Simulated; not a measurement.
`C=[CH][Ga]([F])[F]` → `F/C=[C](/F)[GaH2]`  (isomerisation)

Computed with an electronic-structure code on PBE0-D4/def2-TZVP structures; ΔE is electronic, products minus reactants. CCSD(T)/CBS adds triple-zeta CCSD(T) − MP2 to the extrapolated MP2 energy (def2 sets, frozen cores). Functionals use def2-TZVPP. For Ga outer-core shells are correlated without core-valence functions, which leaves a few kJ/mol of doubt a bond. Scalar relativity is left out up to krypton. Each species was taken in one conformer, which may not be the lowest.

```
    level  ΔE (kJ/mol)
  BLYP-D4        338.0
CAM-B3LYP        344.2
```

(1) What does CCSD(T)/CBS give? (An estimate is asked.)

Largest T1 diagnostic among the species: 0.014.

Answers

(1) Computed: +364.8 kJ/mol. The listed levels differ from it by -26.8, -20.6 kJ/mol.

At CCSD(T), def2-SVP lies −12.8 kJ/mol from the extrapolated value and def2-TZVPP −1.8 kJ/mol. From r2SCAN to r2SCAN0 (25 % exact exchange), in def2-TZVPP and without D4, ΔE moves by +4.8 kJ/mol.

CCSD(T)/CBS has its own doubt, a few kJ/mol and more with outer-core shells, so smaller differences from it don't rank the levels.

Wall times of runs on species here (8 atoms): BLYP-D4/def2-TZVPP single point (2 runs), 0.9 to 1.8 s each; CCSD(T)/def2-TZVPP single point (2 runs), 30 s to 2.4 min each. They ran on 4 threads of Arm Neoverse V1 or Intel Xeon 6975P-C. The hosts were shared, so the times are rough. The program was a development build.
